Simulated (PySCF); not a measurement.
PySCF input:

```python
from pyscf import gto, scf, dft

mol = gto.M(
    atom='''
    C    -0.39558635    1.04640118   -0.09293006
    C    -1.18815432   -0.22778082    0.08963297
    C     0.35181269   -0.04602439   -0.01412671
    O     1.41250103   -0.69974199   -0.00038146
    H    -0.51136367    2.11496173   -0.20352438
    H    -1.74776241   -0.67517187   -0.74820044
    H    -1.64931435   -0.47742971    1.05931933
    ''',
    basis='def2-tzvpd',
    charge=-1,
    spin=0,
    verbose=4,
)

mf = dft.RKS(mol, xc='m062x').density_fit(auxbasis='def2-universal-jkfit')
mf.grids.level = 4
mf.conv_tol = 1e-9
mf.max_cycle = 100
mf.max_memory = 1500
mf.kernel()
if not mf.converged:
    mf = mf.newton()
    mf.kernel(mf.make_rdm1())
mf.analyze()
```

Question: Predict the final energy.

Answer: -191.28111 Eh (M06-2X/def2-TZVPD).

It need not be the lowest isomer of its formula. Whether it binds its extra electron was not tested at this geometry.
